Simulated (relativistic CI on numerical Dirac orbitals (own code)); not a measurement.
# Radial parameters of Cm⁶⁰⁺

These numbers are calculated, not measured: Dirac-Coulomb-Breit CI, orbitals from a KLI potential per configuration, a model potential for QED, unscaled Slater integrals (own radial code, finite nucleus).

Slater integrals F^k, G^k are unscaled and averaged over j, outside the closed core [Ar] 3d10; ζ comes from projecting the Hamiltonian with its Breit term on Σ l·s of the shell.

- 4s²4p⁵4d: ζ(4p) = 2.0537e+06, F^2(4p,4d) = 348140, G^1(4p,4d) = 426070, G^3(4p,4d) = 273900, ζ(4d) = 245690 cm⁻¹; <r>(4p) = 0.2848, <r^2>(4p) = 0.09229, <r>(4d) = 0.2837, <r^2>(4d) = 0.09224 (bohr units).
- 4s²4p⁵4f: ζ(4p) = 2.0494e+06, F^2(4p,4f) = 356960, G^2(4p,4f) = 264760, G^4(4p,4f) = 198910, ζ(4f) = 52585 cm⁻¹; <r>(4p) = 0.285, <r^2>(4p) = 0.09238, <r>(4f) = 0.2586, <r^2>(4f) = 0.07522 (bohr units).
- 4s4p⁶4d: G^2(4s,4d) = 346190, ζ(4d) = 246560 cm⁻¹; <r>(4s) = 0.2727, <r^2>(4s) = 0.08395, <r>(4d) = 0.2838, <r^2>(4d) = 0.09225 (bohr units).

Averages of the first 10 configurations, taken without configuration mixing, which lowers the lowest level and can move excited configurations by several eV; other configurations of the list can lie among them:

```
Configuration  Parity  States  Average energy above the lowest level (eV)
       4s²4p⁶    even       1                                         0.3
     4s²4p⁵4d     odd      60                                       415.3
     4s²4p⁵4f    even      84                                       741.2
      4s4p⁶4d    even      20                                       854.0
      4s4p⁶4f     odd      28                                      1180.1
      4p⁶4d4f     odd     140                                      2037.4
     4s²4p⁵5s     odd      12                                      1501.0
       4p⁶4d²    even      45                                      1714.5
       4p⁵4d³     odd     720                                      2125.1
     4p⁵4d²4f    even    3780                                      2444.6
```

The run behind this took 1.3 s of wall time on one thread of Arm Neoverse V1. The host was shared with other jobs.
